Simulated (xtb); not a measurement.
C7H8CuN, charge +1, doublet, at the geometry of the source list (GFN-xTB shapes and energies of metal compounds can be far from the true ones) (the multiplicity is a formal guess); GFN2-xTB (xtb).

Input for xtb:
```
$ xtb mol.xyz --gfn 2 --chrg 1 --uhf 1 --json

# file mol.xyz
17

Cu    -0.15700000    -0.05940000    -0.22970000
C     -2.08770000    -0.64720000    -0.99490000
C     -1.12710000    -1.60180000    -1.39060000
C     -0.17370000    -0.95050000    -2.20060000
C     -0.54490000     0.40630000    -2.30600000
C     -1.72780000     0.59380000    -1.56120000
H     -2.98270000    -0.84810000    -0.42900000
H     -1.16110000    -2.65790000    -1.17820000
H      0.64870000    -1.42200000    -2.71350000
H     -0.05480000     1.14980000    -2.91310000
H     -2.29980000     1.50530000    -1.50130000
C      2.20380000     0.85620000     3.28850000
N      1.44550000     0.56290000     2.16050000
C      0.81160000     0.31330000     1.21620000
H      2.13080000     1.92260000     3.50960000
H      3.24720000     0.59390000     3.10520000
H      1.82920000     0.28290000     4.13840000
```

Task: Predict the main parts of the log of this xtb run.

Result: 
```
   ID    Z sym.   atoms
    1   29 Cu     1
    2    6 C      2-6, 12, 14
    3    1 H      7-11, 15-17
    4    7 N      13

           -------------------------------------------------
          |                Calculation Setup                |
           -------------------------------------------------

molecular fragmentation (1/2 indicates fragments):
11111111111222222
# atoms in fragment 1/2:    11     6
 fragment masses (1/2) :      128.64       41.05
CMA distance (Bohr)    :   7.657
constraining FC (au)   :  0.0500

           -------------------------------------------------
          |                 G F N 2 - x T B                 |
           -------------------------------------------------

          ...................................................
          :                      SETUP                      :
          :.................................................:
          :  # basis functions                  50          :
          :  # atomic orbitals                  49          :
          :  # shells                           27          :
          :  # electrons                        51          :
          :  max. iterations                   250          :
          :  Hamiltonian                  GFN2-xTB          :
          :  restarted?                      false          :
          :  GBSA solvation                  false          :
          :  PC potential                    false          :
          :  electronic temp.          300.0000000     K    :
          :  accuracy                    1.0000000          :
          :  -> integral cutoff          0.2500000E+02      :
          :  -> integral neglect         0.1000000E-07      :
          :  -> SCF convergence          0.1000000E-05 Eh   :
          :  -> wf. convergence          0.1000000E-03 e    :
          :  Broyden damping             0.4000000          :
          :  net charge                          1          :
          :  unpaired electrons                  1          :
          ...................................................

 iter      E             dE          RMSdq      gap      omega  full diag
   1    -25.6495291 -0.256495E+02  0.487E+00    5.14       0.0  T
   2    -25.7203097 -0.707806E-01  0.376E+00    3.61       1.0  T
   3    -25.7642867 -0.439770E-01  0.204E+00    3.40       1.0  T
   4    -25.7422224  0.220643E-01  0.122E+00    3.58       1.0  T
   5    -25.7711946 -0.289722E-01  0.288E-01    3.25       1.0  T
   6    -25.7705434  0.651259E-03  0.344E-01    3.36       1.0  T
   7    -25.7711969 -0.653487E-03  0.206E-01    3.38       1.0  T
   8    -25.7714499 -0.252995E-03  0.703E-02    3.38       1.0  T
   9    -25.7714541 -0.427782E-05  0.354E-02    3.39       1.0  T
  10    -25.7714564 -0.224011E-05  0.172E-02    3.39       1.4  T
  11    -25.7714501  0.632571E-05  0.285E-02    3.38       1.0  T
  12    -25.7714570 -0.699180E-05  0.593E-03    3.38       4.1  T
  13    -25.7714573 -0.236779E-06  0.364E-03    3.38       6.7  T
  14    -25.7714573  0.614834E-08  0.174E-03    3.39      14.0  T
  15    -25.7714573 -0.371076E-07  0.513E-04    3.39      47.3  T
  16    -25.7714573 -0.166221E-08  0.156E-04    3.39     155.2  T

   *** convergence criteria satisfied after 16 iterations ***

         :::::::::::::::::::::::::::::::::::::::::::::::::::::
         ::                     SUMMARY                     ::
         :::::::::::::::::::::::::::::::::::::::::::::::::::::
         :: total energy             -25.357629044415 Eh    ::
         :: gradient norm              0.059950736593 Eh/a0 ::
         :: HOMO-LUMO gap              3.385181602920 eV    ::
         ::.................................................::
         :: SCC energy               -25.771446096019 Eh    ::
         :: -> isotropic ES            0.090075374108 Eh    ::
         :: -> anisotropic ES         -0.015779714972 Eh    ::
         :: -> anisotropic XC          0.025519975603 Eh    ::
[...]
                  HL-Gap            0.1244031 Eh            3.3852 eV
             Fermi-level           -0.5034834 Eh          -13.7005 eV

     #   Z          covCN         q      C6AA      α(0)
     1  29 Cu       4.435     0.380   143.291    27.257
     2   6 C        3.730    -0.035    21.291     6.587
     3   6 C        3.728    -0.035    21.297     6.589
     4   6 C        3.725    -0.035    21.297     6.589
     5   6 C        3.725    -0.035    21.297     6.589
     6   6 C        3.728    -0.035    21.297     6.588
     7   1 H        0.926     0.085     1.933     2.174
     8   1 H        0.926     0.084     1.934     2.175
     9   1 H        0.926     0.084     1.934     2.175
    10   1 H        0.926     0.084     1.934     2.175
    11   1 H        0.926     0.084     1.934     2.174
    12   6 C        3.684    -0.073    22.103     6.731
    13   7 N        1.821     0.097    20.207     6.661
    14   6 C        1.796    -0.045    32.431     9.204
    15   1 H        0.924     0.131     1.527     1.933
    16   1 H        0.924     0.131     1.527     1.933
    17   1 H        0.924     0.131     1.527     1.933

 Mol. C6AA /au·bohr⁶  :       3593.910636
 Mol. C8AA /au·bohr⁸  :     116704.658926
 Mol. α(0) /au        :         99.465419

Wiberg/Mayer (AO) data.
largest (>0.10) Wiberg bond orders for each atom

 ---------------------------------------------------------------------------
     #   Z sym  total        # sym  WBO       # sym  WBO       # sym  WBO
 ---------------------------------------------------------------------------
     1  29 Cu   1.666 --    14 C    0.778     2 C    0.158     6 C    0.157
                             3 C    0.156     5 C    0.156     4 C    0.156
     2   6 C    3.799 --     6 C    1.281     3 C    1.281     7 H    0.965
                             1 Cu   0.158
     3   6 C    3.799 --     4 C    1.283     2 C    1.281     8 H    0.965
                             1 Cu   0.156
     4   6 C    3.798 --     3 C    1.283     5 C    1.281     9 H    0.965
                             1 Cu   0.156
     5   6 C    3.799 --     6 C    1.283     4 C    1.281    10 H    0.965
                             1 Cu   0.156
     6   6 C    3.799 --     5 C    1.283     2 C    1.281    11 H    0.965
                             1 Cu   0.157
     7   1 H    0.993 --     2 C    0.965
     8   1 H    0.993 --     3 C    0.965
     9   1 H    0.993 --     4 C    0.965
    10   1 H    0.993 --     5 C    0.965
    11   1 H    0.993 --     6 C    0.965
    12   6 C    3.930 --    13 N    1.046    15 H    0.934    16 H    0.934
                            17 H    0.934
    13   7 N    3.734 --    14 C    2.607    12 C    1.046
    14   6 C    3.655 --    13 N    2.607     1 Cu   0.778
    15   1 H    0.981 --    12 C    0.934
    16   1 H    0.981 --    12 C    0.934
    17   1 H    0.981 --    12 C    0.934
 ---------------------------------------------------------------------------

Topologies differ in total number of bonds
Writing topology from bond orders to xtbtopo.mol

molecular dipole:
                 x           y           z       tot (Debye)
 q only:        1.002       0.391       1.497
   full:        0.750       0.292       1.119       3.503
molecular quadrupole (traceless):
                xx          xy          yy          xz          yz          zz
 q only:       -1.419       4.379     -10.995      16.820       6.533      12.413
  q+dip:       -1.353       4.202     -10.555      16.131       6.261      11.908
   full:       -1.406       4.357     -10.939      16.726       6.494      12.345

           -------------------------------------------------
          | TOTAL ENERGY              -25.357629044415 Eh   |
          | GRADIENT NORM               0.059950736593 Eh/α |
          | HOMO-LUMO GAP               3.385181602920 eV   |
           -------------------------------------------------

normal termination of xtb
```
